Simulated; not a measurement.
Polarisability of the rutherfordium ion Rf+, [Rn] 5f14 6d1 7s2, at imaginary frequency. Method: scalar-relativistic Kohn-Sham, exchange-only LDA, spin-polarised, spherical densities, finite nucleus; open shells are filled with parallel spins first (spin-orbit coupling, left out, can overturn this in heavy ions); Fermi nuclear charge, rms radius 5.95 fm (estimated from 0.836 A^(1/3) + 0.57 fm); computed with a radial shooting solver on a logarithmic mesh with Libxc functionals. Response by self-consistent Sternheimer equations with the Hartree and adiabatic exchange-only LDA kernel, the relativistic mass of each level held fixed and spin-orbit coupling left out.

| w (hartree) | alpha1(iw) (bohr^3) |
|---|---|
| 0.00266 | 46.48 |
| 0.0143 | 46.31 |
| 0.0360 | 45.37 |
| 0.0697 | 42.78 |
| 0.118 | 37.93 |
| 0.186 | 31.04 |
| 0.280 | 23.28 |
| 0.413 | 16.27 |
| 0.605 | 10.89 |
| 0.892 | 7.128 |
| 1.35 | 4.531 |
| 2.12 | 2.694 |
| 3.59 | 1.399 |
| 6.94 | 0.5545 |
| 17.5 | 0.1255 |

Static values: alpha1 = 46.49 bohr^3 (6.889 angstrom^3; uncoupled 86.09). C6 = 489.0, triple-dipole C9 = 15410 atomic units. One-pole (London) frequency 4 C6 / (3 alpha1^2) = 0.302 hartree, against 0.324 for minus the highest occupied eigenvalue.

The calculation behind this took 4.6 s on one thread (processor not recorded).
